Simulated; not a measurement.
BH5O (SMILES B.O), charge 0, multiplicity 1, relaxed at each level with the program; harmonic frequencies from differences of analytic forces, average atomic masses, frozen cores.

```
level                                                         harmonic frequencies (cm⁻¹)  ZPE (eV)  cost over HF/def2-TZVPP (rough)
------------------  ---------------------------------------------------------------------  --------  -------------------------------
HF/def2-TZVPP       143 324 567 637 953 1024 1263 1279 1290 1759 2560 2620 2647 4099 4196     1.572                               ×1
PBE/def2-TZVPP       159 474 603 627 922 999 1136 1146 1151 1593 2421 2499 2529 3662 3757     1.468                               ×1
r2SCAN/def2-TZVPP   173 475 615 649 951 1027 1178 1188 1192 1637 2468 2547 2579 3764 3861     1.507                               ×1
PBE0/def2-TZVPP     165 505 613 654 954 1034 1173 1184 1188 1638 2471 2548 2579 3820 3916     1.515                               ×1
wB97X-V/def2-TZVPP  155 476 602 648 947 1022 1191 1198 1201 1640 2480 2556 2587 3819 3911     1.515                               ×2
CCSD(T)/cc-pVDZ     178 466 639 657 945 1014 1186 1198 1202 1669 2487 2568 2599 3777 3877     1.517                               ×1
```
